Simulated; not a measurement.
S3+, 13 electrons, occupied as [Ne] 3s1 3p1 4s1 (not the ground configuration). Method: scalar-relativistic Kohn-Sham, r2SCAN, spin-polarised, spherical densities, finite nucleus; open shells are filled with parallel spins first; meta-GGA in the generalised Kohn-Sham scheme; Fermi nuclear charge, rms radius 3.2611 fm; computed with a radial shooting solver on a logarithmic mesh with Libxc functionals.

Normalised radial functions P(r) = r R(r), r in bohr:

r,2s up,2s down,2p up
0.004644,0.1521,0.1518,0.0029
0.005278,0.1710,0.1706,0.0037
0.005999,0.1919,0.1915,0.0047
0.006873,0.2165,0.2160,0.0061
0.007812,0.2421,0.2415,0.0078
0.008878,0.2701,0.2695,0.0100
0.01009,0.3006,0.2999,0.0127
0.01156,0.3357,0.3350,0.0164
0.01314,0.3713,0.3705,0.0209
0.01493,0.4091,0.4082,0.0265
0.01711,0.4512,0.4503,0.0342
0.01945,0.4923,0.4912,0.0432
0.0221,0.5339,0.5327,0.0546
0.02512,0.5750,0.5738,0.0688
0.02878,0.6166,0.6153,0.0876
0.03271,0.6520,0.6507,0.1096
0.03717,0.6816,0.6802,0.1366
0.04225,0.7028,0.7013,0.1694
0.04841,0.7127,0.7112,0.2119
0.05502,0.7065,0.7050,0.2601
0.06253,0.6816,0.6802,0.3172
0.07107,0.6343,0.6330,0.3840
0.08142,0.5555,0.5544,0.4663
0.09254,0.4514,0.4505,0.5546
0.1052,0.3165,0.3159,0.6529
0.1205,0.1392,0.1390,0.7673
0.1369,-0.0579,-0.0576,0.8823
0.1557,-0.2793,-0.2785,1.0008
0.1769,-0.5166,-0.5154,1.1182
0.2027,-0.7734,-0.7717,1.2348
0.2304,-1.0043,-1.0022,1.3299
0.2618,-1.2086,-1.2064,1.4032
0.2976,-1.3704,-1.3681,1.4468
0.3409,-1.4799,-1.4779,1.4533
0.3875,-1.5140,-1.5128,1.4180
0.4404,-1.4779,-1.4775,1.3416
0.5045,-1.3668,-1.3677,1.2187
0.5734,-1.2061,-1.2081,1.0709
0.6517,-1.0091,-1.0120,0.9026
0.7407,-0.7972,-0.8003,0.7264
0.8486,-0.5795,-0.5819,0.5451
0.9645,-0.3999,-0.4011,0.3921
1.096,-0.2570,-0.2557,0.2654
1.246,-0.1545,-0.1496,0.1699
1.427,-0.0814,-0.0756,0.0970
1.622,-0.0399,-0.0353,0.0521
1.844,-0.0174,-0.0146,0.0252
2.096,-0.0065,-0.0053,0.0107
2.401,-0.0019,-0.0015,0.0036
2.729,-0.0005,-0.0004,0.0011
3.101,-0.0001,-0.0001,0.0003
3.553,0.0000,0.0000,0.0001
4.038,0.0000,0.0000,0.0000
4.59,0.0000,0.0000,0.0000
5.217,0.0000,0.0000,0.0000
5.977,0.0000,0.0000,0.0000
6.793,0.0000,0.0000,0.0000
7.72,0.0000,0.0000,0.0000
8.775,0.0000,0.0000,0.0000
10.05,0.0000,0.0000,0.0000
11.43,0.0000,0.0000,0.0000

2s up: eigenvalue -267.45 eV, 1 radial node at r = 0.132 bohr, <r> = 0.476 bohr, 90 % of the charge inside 0.744 bohr. 2s down: eigenvalue -266.91 eV, 1 radial node at r = 0.132 bohr, <r> = 0.476 bohr, 90 % of the charge inside 0.744 bohr. 2p up: eigenvalue -210.44 eV, 0 radial nodes, <r> = 0.440 bohr, 90 % of the charge inside 0.731 bohr.

Cost: the run behind this took 0.17 s on one thread (processor not recorded).
